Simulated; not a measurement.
`B[SiH2]C(F)Cl` + `C=C(O)[SiH3]` → `BOC(=C)[SiH3]` + `FC([SiH3])Cl`  (cleavage of the B–Si bond)

Calculated with an electronic-structure code (gas phase, PBE0-D4/def2-TZVP geometries, no zero-point term in ΔE). CCSD(T)/CBS is the MP2 limit (def2-TZVPP, def2-QZVPP) plus CCSD(T) − MP2 in def2-TZVPP, frozen cores. Functionals use def2-TZVPP. Each species was taken in one conformer, which may not be the lowest.

`B[SiH2]C(F)Cl`:

Z-matrix (Å, degrees):
```
Si
C 1 1.912
B 1 2.009 2 112.2
H 1 1.486 2 107.1 3 -125.0
H 1 1.492 2 106.7 3 118.0
Cl 2 1.780 1 110.5 3 178.2
F 2 1.373 1 110.1 3 57.8
H 2 1.092 1 113.7 3 -63.0
H 3 1.195 1 120.0 2 -166.3
H 3 1.195 1 122.3 2 16.0
```

`C=C(O)[SiH3]`:

Z-matrix (Å, degrees):
```
Si
C 1 1.875
H 1 1.489 2 109.7
H 1 1.489 2 109.7 3 -117.4
H 1 1.482 2 109.4 3 121.3
O 2 1.368 1 119.8 3 58.7
C 2 1.332 1 121.2 3 -121.3
H 6 0.960 2 110.6 1 -0.0
H 7 1.085 2 121.4 1 180.0
H 7 1.081 2 120.3 1 -0.0
```

`BOC(=C)[SiH3]`:

Z-matrix (Å, degrees):
```
Si
C 1 1.885
H 1 1.485 2 111.7
H 1 1.484 2 105.3 3 -118.8
H 1 1.485 2 111.7 3 122.4
O 2 1.380 1 121.6 3 -61.0
C 2 1.329 1 121.2 3 119.0
B 6 1.347 2 123.5 1 -0.2
H 7 1.085 2 121.1 1 -180.0
H 7 1.081 2 120.5 1 0.0
H 8 1.193 6 116.8 2 180.0
H 8 1.201 6 120.4 2 -0.0
```

`FC([SiH3])Cl`:

Z-matrix (Å, degrees):
```
C
Si 1 1.908
Cl 1 1.781 2 108.9
F 1 1.369 2 110.8 3 120.1
H 1 1.092 2 114.1 3 -117.9
H 2 1.482 1 107.7 3 61.8
H 2 1.481 1 108.1 3 -58.6
H 2 1.485 1 108.5 3 -178.9
```

```tsv
level	ΔE (kcal/mol)
PBE-D4	-37.0
r2SCAN-D4	-38.5
```

(1) What does CCSD(T)/CBS give? (Best estimate.)

Largest T1 diagnostic among the species: 0.014.

## Answers

(1) The calculation gave: -39.2 kcal/mol. The listed levels differ from it by 2.2, 0.7 kcal/mol.

CCSD(T)/CBS has its own doubt, a few kJ/mol and more with outer-core shells, so smaller differences from it don't rank the levels.

Wall-clock times of runs on species here (8 to 12 atoms): PBE-D4/def2-TZVPP single point (4 runs), 2.3 to 2.6 s each on 2 to 4 threads; r2SCAN-D4/def2-TZVPP single point (4 runs), 4 to 4.9 s each on 2 to 4 threads; PBE0-D4/def2-TZVP relaxation (4 runs), 21 to 55 s each on 2 to 4 threads; PBE0-D4/def2-TZVP vibrational analysis (2 runs), 90 s to 2.1 min each on 2 threads. They ran on various AMD EPYC and Arm Neoverse processors. The hosts were shared, so the times are rough. The program was a development build.
